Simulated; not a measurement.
Species: H4B2N, SMILES `B[B-]N` (charge -1, multiplicity 1).

Task: Give a relaxed geometry from PBE0-D3(BJ)/def2-TZVPD.

Result: This is not unique; one that fits is the end point of this relaxation (other conformers can exist; outside a Z-matrix the atoms follow the SMILES, hydrogens last).
Z-matrix (Å, degrees):
```
B
N 1 1.3994
H 2 1.0090 1 123.83
H 2 1.0090 3 112.34 1 179.99
B 1 1.5334 4 156.83 2 179.98
H 5 1.2183 1 121.53 4 90.01
H 5 1.2183 6 116.95 1 -179.99
```
